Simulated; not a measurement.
Results of a calculation; reference values are marked as such.
Pu I, 94 electrons, occupied as [Rn] 5f6 7s2. Code: a radial shooting solver on a logarithmic mesh with Libxc functionals. Model: Dirac Kohn-Sham, SOGGA, spin-unpolarised, spherical densities, finite nucleus; open shells fill j = l - 1/2 first; Fermi nuclear charge, rms radius 5.8948 fm.

Unscreened Slater integrals over Kohn-Sham orbitals (hartree). Large and small components are both included. Empty in this configuration: 5f7/2.

| integral | value |
|---|---|
| F0(5f5/2,5f5/2) | 0.65144 |
| F2(5f5/2,5f5/2) | 0.31191 |
| F4(5f5/2,5f5/2) | 0.20015 |
| F0(5f5/2,7s1/2) | 0.27610 |
| G3(5f5/2,7s1/2) | 0.018924 |
| F0(5f5/2,6p3/2) | 0.53579 |
| F2(5f5/2,6p3/2) | 0.23654 |
| G2(5f5/2,6p3/2) | 0.16451 |
| G4(5f5/2,6p3/2) | 0.11880 |
| F0(5f5/2,6p1/2) | 0.59299 |
| G2(5f5/2,6p1/2) | 0.21568 |
| F0(5f5/2,5f7/2) | 0.63589 |
| F2(5f5/2,5f7/2) | 0.30281 |
| F4(5f5/2,5f7/2) | 0.19392 |
| G2(5f5/2,5f7/2) | 0.30242 |
| G4(5f5/2,5f7/2) | 0.19373 |
| G6(5f5/2,5f7/2) | 0.14096 |
| F0(7s1/2,7s1/2) | 0.21830 |
| F0(7s1/2,6p3/2) | 0.26991 |
| G1(7s1/2,6p3/2) | 0.029882 |
| F0(7s1/2,6p1/2) | 0.27405 |
| G1(7s1/2,6p1/2) | 0.016096 |
| F0(7s1/2,5f7/2) | 0.27451 |
| G3(7s1/2,5f7/2) | 0.021329 |
| F0(6p3/2,6p3/2) | 0.48437 |
| F2(6p3/2,6p3/2) | 0.26328 |
| F0(6p3/2,6p1/2) | 0.51833 |
| G2(6p3/2,6p1/2) | 0.26385 |
| F0(6p3/2,5f7/2) | 0.52685 |
| F2(6p3/2,5f7/2) | 0.23552 |
| G2(6p3/2,5f7/2) | 0.16858 |
| G4(6p3/2,5f7/2) | 0.12088 |
| F0(6p1/2,6p1/2) | 0.56371 |
| F0(6p1/2,5f7/2) | 0.58145 |
| G4(6p1/2,5f7/2) | 0.15338 |
| F0(5f7/2,5f7/2) | 0.62109 |
| F2(5f7/2,5f7/2) | 0.29448 |
| F4(5f7/2,5f7/2) | 0.18826 |
| F6(5f7/2,5f7/2) | 0.13686 |

Time and hardware: the run behind this took 0.22 s of wall time on one thread (processor not recorded).
